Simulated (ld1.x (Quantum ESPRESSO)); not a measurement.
**tantalum: excitation energies, all-electron against RRKJ**

Ta (Z = 73), norm-conserving RRKJ (Kleinman–Bylander form), made with ld1.x (Quantum ESPRESSO) 7.5 (PW91, scalar-relativistic). Core [Kr] 4d10 4f14 5s2, reference 5p6 5d3.5 6s1.5 6p0. Waves: 5p (bound): rc 1.90 bohr; 5d (bound): rc 2.20 bohr; 6s (bound): rc 2.75 bohr. Local part: the s channel. Core correction: none. rho0 = 0.005.

Energies are relative to the spin-unpolarised reference configuration 5p6 5d3.5 6s1.5 6p0; without spin polarisation the order of configurations can differ from experiment. Not all tests gave a result: 1 of 7 tests not solved or not reliable. Left out of the table: 5p6 5d3 6s1 6p0 (pseudo-atom not self-consistent, printed error -3.6 meV).

| valence configuration | charge | ΔE all-electron (eV) | error AE − PS (meV) |
| --- | --- | --- | --- |
| 5p6 5d3 6s2 6p0 | 0 | -0.987 | -4.7 |
| 5p6 5d3 6s0 6p0 | +2 | 22.569 | -15 |
| 5p6 5d4 6s1 6p0 | 0 | 1.105 | -7.9 |
| 5p6 5d2 6s2 6p1 | 0 | 2.024 | -620 |
| 5p6 5d4 6s0 6p0 | +1 | 8.966 | -29 |
| 5p6 5d1 6s0 6p0 | +4 | 81.373 | -94 |

Levels in the configuration 5p6 5d3 6s2 6p0:

```json
{"level": "5p", "all-electron (eV)": "-39.449", "pseudo (eV)": "-39.538"}
{"level": "5d", "all-electron (eV)": "-3.645", "pseudo (eV)": "-3.664"}
{"level": "6s", "all-electron (eV)": "-5.493", "pseudo (eV)": "-5.484"}
```

ld1.x printed “convergence not achieved” for 3 of the counted tests; their residual had stalled under 1e-8, short of the target of 1e-14.

Run time: the run behind this took 3.1 s on one thread (processor not recorded).
